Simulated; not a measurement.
Reactions of `NBC1N[SiH2]1`.

Isolated molecules relaxed with PBE0-D4/def2-TZVP; ΔE leaves out vibrations. CBS: MP2 limit from def2 TZ/QZ plus the TZ coupled-cluster correction, frozen cores. This one scheme is used for every species. Functionals use def2-TZVPP. B3LYP here is the variant with VWN-RPA as its local correlation; programs differ in this. For Ge outer-core shells are correlated without core-valence functions, which leaves a few kJ/mol of doubt a bond. Scalar relativity is left out up to krypton. One conformer a species, not always the lowest.

```json
{"reaction": "`NBC1N[SiH2]1` + `CBN` → `CBNBN` + `C1N[SiH2]1`", "PBE0-D4 (kJ/mol)": "-55", "r2SCAN-D4 (kJ/mol)": "-56", "PBE-D4 (kJ/mol)": "-52", "B3LYP-D4 (kJ/mol)": "-59"}
{"reaction": "`NBC1N[SiH2]1` + `[SH][GeH3]` → `NB[S][GeH3]` + `C1N[SiH2]1`", "PBE0-D4 (kJ/mol)": "-52", "r2SCAN-D4 (kJ/mol)": "-52", "PBE-D4 (kJ/mol)": "-51", "B3LYP-D4 (kJ/mol)": "-49"}
{"reaction": "`NBC1N[SiH2]1` + `CNC` → `CN(C)BN` + `C1N[SiH2]1`", "PBE0-D4 (kJ/mol)": "-80", "r2SCAN-D4 (kJ/mol)": "-81", "PBE-D4 (kJ/mol)": "-78", "B3LYP-D4 (kJ/mol)": "-83"}
{"reaction": "`NBC1N[SiH2]1` + `BCBF` → `BCBN` + `FBC1N[SiH2]1`", "PBE0-D4 (kJ/mol)": "-11", "r2SCAN-D4 (kJ/mol)": "-12", "PBE-D4 (kJ/mol)": "-12", "B3LYP-D4 (kJ/mol)": "-11"}
{"reaction": "`NBC1N[SiH2]1` + `BC` → `BCBN` + `C1N[SiH2]1`", "PBE0-D4 (kJ/mol)": "2", "r2SCAN-D4 (kJ/mol)": "3", "PBE-D4 (kJ/mol)": "2", "B3LYP-D4 (kJ/mol)": "4"}
{"reaction": "`NBC1N[SiH2]1` + NH₃ → `NC1N[SiH2]1` + `BN`", "PBE0-D4 (kJ/mol)": "74", "r2SCAN-D4 (kJ/mol)": "77", "PBE-D4 (kJ/mol)": "73", "B3LYP-D4 (kJ/mol)": "71"}
{"reaction": "`NBC1N[SiH2]1` + `CCN` → `CCNBN` + `C1N[SiH2]1`", "PBE0-D4 (kJ/mol)": "-78", "r2SCAN-D4 (kJ/mol)": "-79", "PBE-D4 (kJ/mol)": "-76", "B3LYP-D4 (kJ/mol)": "-82"}
{"reaction": "`NBC1N[SiH2]1` + `B[SiH2]Cl` → `B[SiH](Cl)BN` + `C1N[SiH2]1`", "PBE0-D4 (kJ/mol)": "12", "r2SCAN-D4 (kJ/mol)": "15", "PBE-D4 (kJ/mol)": "7", "B3LYP-D4 (kJ/mol)": "15"}
```

Give the CCSD(T)/CBS values in the same order. (Estimate.)

Computed: -58, -50, -81, -9, 3, 78, -77, 18 kJ/mol.

Largest T1 diagnostic: 0.013, for `FBC1N[SiH2]1`.

Wall times of runs on species here (4 to 14 atoms): PBE-D4/def2-TZVPP single point (19 runs), 0.7 to 3.2 s each; PBE0-D4/def2-TZVPP single point (19 runs), 0.46 to 3.5 s each; B3LYP-D4/def2-TZVPP single point (19 runs), 0.8 to 5.5 s each; PBE0-D4/def2-TZVP relaxation (19 runs), 2.4 to 85 s each; CCSD(T)/def2-TZVPP single point (19 runs), 1.6 s to 3.6 min each; PBE0-D4/def2-TZVP vibrational analysis (16 runs), 7.5 s to 5.3 min each. They ran on 2 to 4 threads of various AMD EPYC, Arm Neoverse and Intel Xeon processors (where recorded). Some hosts were shared, so the times are rough. The program was a development build.
